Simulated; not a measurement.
Results of a calculation; reference values are marked as such.
Species: Rn+. Configuration: [Xe] 4f14 5d9.75 6s2 6p5.25 (fractional occupations, a model configuration).

Code: a radial shooting solver on a logarithmic mesh with Libxc functionals. Model: Dirac Kohn-Sham, LDA (Slater exchange, Perdew-Wang correlation), spin-unpolarised, spherical densities, point nucleus; open shells fill j = l - 1/2 first.

Energy parts (eV):
total: -642413.57
kinetic: 762395.44
electron-nucleus: -1637452.98
Hartree: 243843.92
exchange-correlation: -11199.94

Orbitals (lengths in bohr, moments of r in powers of bohr; <r^-3> diverges for s and p1/2; r(90%) holds 90 % of the orbital's charge):
orbital  occ.  eigenvalue (eV)      <r^2>    <r^-3>    <1/r>  r(90%)
1s1/2       2        -98391.33  0.0003152         -    109.4  0.0277
2s1/2       2        -17909.21   0.004697         -    27.28  0.0984
2p1/2       2        -17232.06   0.003279         -    27.20  0.0858
2p3/2       4        -14483.22   0.004454     27690    21.08  0.0982
3s1/2       2        -4399.214    0.03040         -    9.974   0.240
3p1/2       2        -4092.244    0.02749         -    9.880   0.231
3p3/2       4        -3470.608    0.03374      6666    8.269   0.255
3d3/2       4        -2972.201    0.02555      1178    8.174   0.229
3d5/2       6        -2842.009    0.02722     940.1    7.828   0.236
4s1/2       2        -1055.989     0.1437         -    4.257   0.511
4p1/2       2        -920.8885     0.1447         -    4.147   0.517
4p3/2       4        -764.3630     0.1745      1688    3.587   0.567
4d3/2       4        -545.7410     0.1779     274.8    3.400   0.584
4d5/2       6        -516.5871     0.1878     213.8    3.278   0.599
4f5/2       6        -230.8717     0.1937     49.69    2.975   0.635
4f7/2       8        -223.8246     0.1992     46.87    2.929   0.644
5s1/2       2        -211.6906     0.6609         -    1.828    1.09
5p1/2       2        -162.5786     0.7380         -    1.711    1.16
5p3/2       4        -129.5136     0.8998     353.4    1.506    1.28
5d3/2       4         -59.1571      1.270     43.22    1.255    1.56
5d5/2    5.75         -54.6682      1.355     32.99    1.209    1.61
5f5/2       0          -0.9304      245.7  0.008793  0.08613    22.4
5f7/2       0          -0.9295      247.0  0.007740  0.08554    22.4
6s1/2       2         -31.2978      3.745         -   0.7159    2.63
6p1/2       2         -19.3674      5.138         -   0.6071    3.12
6p3/2    3.25         -15.2570      6.619     42.04   0.5270    3.54
6d3/2       0          -4.1036      20.22     1.911   0.3015    6.40
6d5/2       0          -3.9084      21.73     1.437   0.2901    6.63
7s1/2       0          -5.7734      24.98         -   0.2667    6.80
7p1/2       0          -3.5733      40.26         -   0.2117    8.72
7p3/2       0          -3.0676      50.74     5.357   0.1887    9.79

The highest occupied level is 6p3/2 at -15.257 eV. Summed over all electrons, <r^2> = 64.97 bohr^2, which gives a Langevin (diamagnetic) susceptibility term of -51.5 x 10^-6 cm^3/mol.

Cost: the calculation behind this needed 0.29 s of wall time on one thread (processor not recorded).
